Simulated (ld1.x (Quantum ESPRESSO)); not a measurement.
# Logarithmic derivatives: Fr (Z = 87), TM

francium, norm-conserving Troullier–Martins (Kleinman–Bylander form), made with ld1.x (Quantum ESPRESSO) 7.5 (PBE, fully relativistic). Core [Rn], reference 6d1 7s0 7p0. Waves: 7p (bound, empty): rc 3.55 bohr; 6d (bound): rc 4.20 bohr; 7s (bound, empty): rc 3.55 bohr. Local part: the s channel. Core correction: none.

Open shells are filled in proportion to 2j + 1 (rel_dist='average').

The phase is arctan(r·u′/u) with u = r·R(r), unwrapped; energies in Ry, scanned from -2 to 5 Ry. A pole is an energy at which the radial function vanishes at the test radius. The pseudo phase is shifted by a multiple of π to meet the all-electron one at the reference energy, and phase errors are pseudo minus all-electron; the curves can meet again beyond the range given. Levels narrower than the energy grid can be missing from the lists of poles.

| channel | radius (bohr) | reference energy (Ry) | poles, all-electron | poles, pseudo | unbroken range about the reference energy with phases within 0.05 rad | phase error 1 Ry above the reference energy (rad) |
| --- | --- | --- | --- | --- | --- | --- |
| s | 4.55 | -0.19 | 0.64, 3.82 | 0.47, 1.50, 4.16 | below 0.4 | -0.363 |
| p1/2 | 4.55 | -0.08 | -1.16, 1.18, 4.51 | -1.59, 0.99, 3.66 | -1.0 to 0.2 | -0.046 |
| p3/2 | 4.55 | -0.07 | -0.80, 1.50 | -0.88, 1.15, 3.17 | -0.7 to 0.2 | -0.073 |
| d3/2 | 4.55 | -0.05 | 0.36, 2.71 | 0.37, 3.21 | below 0.9 | +0.059 |
| d5/2 | 4.55 | -0.04 | 0.41, 2.79 | 0.42, 3.27 | below 1.0 | +0.043 |

Note: ghost states, extra bound levels that the all-electron valence spectrum of the same l lacks: p1/2 at -21.9 eV, p3/2 at -12.6 eV. A true bound ghost makes a file unfit for plane-wave use.

Phases in the p3/2 channel:

```json
{"E (Ry)": "-2.00", "all-electron": "1.400", "pseudo": "1.399"}
{"E (Ry)": "-1.52", "all-electron": "1.363", "pseudo": "1.360"}
{"E (Ry)": "-1.04", "all-electron": "1.216", "pseudo": "1.083"}
{"E (Ry)": "-0.56", "all-electron": "-1.779", "pseudo": "-1.792"}
{"E (Ry)": "-0.08", "all-electron": "-2.007", "pseudo": "-2.007"}
{"E (Ry)": "0.40", "all-electron": "-3.485", "pseudo": "-3.622"}
{"E (Ry)": "0.88", "all-electron": "-4.519", "pseudo": "-4.593"}
{"E (Ry)": "1.36", "all-electron": "-4.684", "pseudo": "-4.794"}
{"E (Ry)": "1.84", "all-electron": "-4.771", "pseudo": "-5.438"}
{"E (Ry)": "2.32", "all-electron": "-4.868", "pseudo": "-7.656"}
{"E (Ry)": "2.80", "all-electron": "-5.156", "pseudo": "-7.803"}
{"E (Ry)": "3.28", "all-electron": "-7.272", "pseudo": "-7.866"}
{"E (Ry)": "3.76", "all-electron": "-7.691", "pseudo": "-7.919"}
{"E (Ry)": "4.24", "all-electron": "-7.785", "pseudo": "-7.995"}
{"E (Ry)": "4.72", "all-electron": "-7.833", "pseudo": "-8.225"}
```

Cost: the run behind this took 1.9 s of wall time on one thread (processor not recorded).
